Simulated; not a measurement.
Values are calculated unless marked as measured or tabulated.
Cf59+, 39 electrons, occupied as [Kr] 4d3. Level of theory: scalar-relativistic Kohn-Sham, PBE, spin-polarised, spherical densities, finite nucleus; open shells are filled with parallel spins first (spin-orbit coupling, left out, can overturn this in heavy ions); Fermi nuclear charge, rms radius 5.84 fm (estimated from 0.836 A^(1/3) + 0.57 fm) (a radial shooting solver on a logarithmic mesh with Libxc functionals).

Normalised radial functions P(r) = r R(r), r in bohr:

r	4p down
0.00189	0.0442
0.002709	0.0770
0.003852	0.1311
0.005521	0.2217
0.007851	0.3591
0.01116	0.5538
0.016	0.7941
0.02275	0.9870
0.03261	0.9510
0.04637	0.4488
0.06646	-0.5580
0.0945	-1.3749
0.1355	-0.8486
0.1926	1.0518
0.2761	2.2483
0.3925	1.4086
0.5626	0.3001
0.8	0.0176

4p down: eigenvalue -4151.9 eV, 2 radial nodes at r = 0.0552, 0.161 bohr, <r> = 0.282 bohr, 90 % of the charge inside 0.403 bohr.

Cost: the run behind this took 0.19 s of wall time on one thread (processor not recorded).
